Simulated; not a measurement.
Isolated molecules relaxed with PBE0-D4/def2-TZVP; ΔE leaves out vibrations. CCSD(T)/CBS is the MP2 limit (def2-TZVPP, def2-QZVPP) plus CCSD(T) − MP2 in def2-TZVPP, frozen cores. This one scheme is used for every species. DFT in def2-TZVPP. B3LYP here is the variant with VWN-RPA as its local correlation; programs differ in this. Elements past krypton have def2 core potentials. For In outer-core shells are correlated without core-valence functions, which leaves a few kJ/mol of doubt a bond. Each species was taken in one conformer, which may not be the lowest.

`[CH3][InH][Cl]` + `CC(C)N` → `CC(C)[NH][InH][Cl]` + CH₄  (ligand exchange at the In–C bond)

| level | ΔE (kcal/mol) | difference from CCSD(T)/CBS |
| --- | --- | --- |
| B3LYP-D4 | -9.0 | 0.9 |
| ωB97M-V | -8.0 | 1.9 |
| B2PLYP | -8.3 | 1.6 |
| PBE | -7.0 | 2.9 |
| r2SCAN | -8.5 | 1.4 |
| PBE0 | -6.4 | 3.5 |
| B3LYP | -6.8 | 3.1 |
| HF/def2-TZVPP | -6.1 | 3.8 |
| MP2/def2-TZVPP | -9.7 | 0.2 |
| SCS-MP2/def2-TZVPP | -9.2 | 0.7 |
| CCSD/def2-TZVPP | -8.2 | 1.7 |
| CCSD(T)/def2-TZVPP | -9.1 | 0.8 |
| MP2/def2-QZVPP | -10.2 | -0.3 |
| HF/CBS(def2) | -6.1 | 3.8 |
| MP2/CBS(def2) | -10.6 | -0.7 |
| CCSD/CBS(def2) | -9.1 | 0.8 |
| CCSD(T)/CBS | -9.9 | 0 |

Largest T1 diagnostic among the species: 0.014.

The D4 term adds −2.1 kcal/mol with B3LYP and −1.2 kcal/mol with PBE0; it sums over pairs of atoms, weighted by their polarisabilities, and B3LYP, whose exchange is more repulsive, gets the larger term. In def2-TZVPP, CCSD(T) changes the Hartree–Fock value by −3.0 kcal/mol (the triples alone add −0.8 kcal/mol) and MP2 changes it by −3.6 kcal/mol.

CCSD(T)/CBS has its own doubt, a few kJ/mol and more with outer-core shells, so smaller differences from it don't rank the levels.

Wall times of runs on species here (5 to 15 atoms): PBE0-D4/def2-TZVPP single point (4 runs), 0.25 to 12 s each on 2 to 4 threads, plus one NVIDIA H100 GPU for one of the runs; PBE0-D4/def2-TZVP vibrational analysis (3 runs), 1.7 s to 1.7 min each on 2 to 4 threads. They ran on AMD EPYC 7R13 or Arm Neoverse V2 (where recorded). Some hosts and some GPUs were shared, and the program was a development build.
